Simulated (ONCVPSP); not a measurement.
**Cutoff test, radium, ONCV**

ONCVPSP 4.0.1 input, shortened (lines: element, Z, core and valence counts, functional; n l f; lmax; l rc ep ncon nbas qcut; lloc lpopt rc5 dvloc0; l nproj debl; icmod fcfact rcfact), PBE, scalar-relativistic:

```
  Ra 88.00   13    3        4      upf
    1    0    2.00
    2    0    2.00
    2    1    6.00
    3    0    2.00
    3    1    6.00
    3    2   10.00
    4    0    2.00
    4    1    6.00
    4    2   10.00
    4    3   14.00
    5    0    2.00
    5    1    6.00
    5    2   10.00
    6    0    2.00
    6    1    6.00
    7    0    2.00
    2
    0    2.45    0.00    4    7    4.00
    1    2.30    0.00    3    7    2.80
    2    2.70    0.04    4    7    4.10
    4    1    2.15    0.00
    0    2    1.10
    1    2    2.40
    2    2    1.40
    3    5.50    1.30
```

In the d channel the program set the typed energies aside and used 0.050, 1.450 Ha.

For each optimised wave give the share of its norm inside rc, the residual kinetic energy above qcut (Ha) and the cutoffs (Ha) for errors of 10, 1, 0.1 and 0.01 mHa per electron.

```
         wave  norm inside rc  residual KE  10 mHa  1 mHa  0.1 mHa  0.01 mHa
           6s           0.915      2.8e-04     5.1    7.0     15.0      22.1
           7s           0.052      1.6e-04     3.6    6.4      9.0      21.6
           6p           0.663      1.9e-03     2.6   10.6     32.8      70.3
p projector 2           0.127      2.2e-02     5.8   16.3     38.3      53.5
d projector 1           0.061      2.7e-06     1.6    2.6      3.9       7.1
d projector 2           0.151      1.1e-04     3.5    4.3      8.8      20.4
```

The occupied waves need 11 Ha and 33 Ha for 1 and 0.1 mHa. Note: no bound ghost flagged; GHOST(+) flagged for s at 112.4 eV.

Time and hardware: the ONCVPSP run behind this took 5.7 s on one thread (processor not recorded).
